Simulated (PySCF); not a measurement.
A GIAO shielding run with PySCF 2.14.0 with density-fitted response routines (density fitting, non-relativistic, gas phase) on `O=C(OCC=C)C`, C5H8O2:

```
{"job": {"kind": "nmr", "xc": "PBE0", "basis": "cc-pVTZ", "pop": true}, "charge": 0, "multiplicity": 1}
C      2.735937     0.672996    -0.293339
C      1.895754    -0.188054    -0.866038
C      0.963041    -1.075174    -0.105658
O     -0.400486    -0.760218    -0.399260
C     -0.962179     0.207293     0.344141
C     -2.362155     0.506978    -0.107030
O     -0.404896     0.754246     1.258295
H      2.779284     0.789056     0.794016
H      3.405179     1.299170    -0.889239
H      1.850248    -0.268923    -1.958793
H      1.135605    -0.990315     0.976939
H      1.080979    -2.124485    -0.414020
H     -3.042679     0.404087     0.749929
H     -2.679697    -0.152156    -0.922904
H     -2.409701     1.555612    -0.434538
```

Hardware: 1 thread of an Arm Neoverse V2, shared host. The job also computes population analyses, field gradients.

Problem. How large is the calculation?

Solution. 54 electrons, 322 basis functions and 764 auxiliary functions.

Problem. How long does it take?

Solution. 54 s of wall time, with 14 SCF cycles and 5 response iterations. Times on a shared host scatter by some tens of per cent.

Problem. And these other runs on the same molecule and hardware: GIAO shielding at PBE0/pcSseg-1; GIAO shielding at WP04/pcSseg-2; GIAO shielding at BHandHLYP/pcSseg-1; GIAO shielding at BP86/pcSseg-1; GIAO shielding at KT2/pcSseg-1; GIAO shielding at PBE/pcSseg-1?

Solution. PBE0/pcSseg-1: 159 functions, 17 s; WP04/pcSseg-2: 364 functions, 75 s; BHandHLYP/pcSseg-1: 159 functions, 13 s; BP86/pcSseg-1: 159 functions, 21 s; KT2/pcSseg-1: 159 functions, 22 s; PBE/pcSseg-1: 159 functions, 22 s.
